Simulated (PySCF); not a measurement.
**[Yb(Cp)]+ at several levels of theory**

Computed with PySCF 2.14.0 (density fitting, no spin-orbit coupling) at the geometry relaxed with PBE0:

```xyz
11
[Yb(Cp)]+ (singlet in the valence; each metal's 4f electrons, 14 of them, lie in its core potential, out of spins and levels)
Yb    0.0000    0.0000   -0.6119
C     1.2088    0.0000    1.7251
C     0.3735    1.1496    1.7251
C    -0.9779    0.7105    1.7251
C    -0.9779   -0.7105    1.7251
C     0.3735   -1.1496    1.7251
H     2.2989    0.0000    1.7919
H     0.7104    2.1863    1.7919
H    -1.8598    1.3512    1.7919
H    -1.8598   -1.3512    1.7919
H     0.7104   -2.1863    1.7919
```

```
level                                              basis    state  HOMO (eV)  gap (eV)  charge on Yb1 (e)  population of f-type functions on Yb1 (polarisation alone where 4f lies in the core)  dipole about the centre of mass (D)  largest force component (eV/Å)
 PBE0  Yb lcecp-0-SVP with ECP60, C def2-SVP, H def2-SVP  singlet          –         –               1.05                                                                                  0.01                                 5.86                            0.00
  PBE                                           the same  singlet          –         –               0.96                                                                                  0.01                                 5.47                            0.30
```

In the lcecp rows the 4f levels are missing from HOMO and gap, and the state counts the valence alone.

Charges are Mulliken's, which hang on the basis. The relaxation used the grid (50, 194), these runs (75, 302) or, all-electron (x2c bases, spin-free X2C Hamiltonian), (99, 590).

What does revPBE with Yb lcecp-0-SVP with ECP60, C def2-SVP, H def2-SVP give here?

state singlet, charge on Yb1 (e) 0.98, population of f-type functions on Yb1 (polarisation alone where 4f lies in the core) 0.01, dipole about the centre of mass (D) 5.52, largest force component (eV/Å) 0.51. Time: 21 s on 2 threads of Arm Neoverse V1, on a shared host, from an already converged density.

An lcecp potential fixes the number of 4f electrons, so in runs with it no electron can move into or out of that shell.
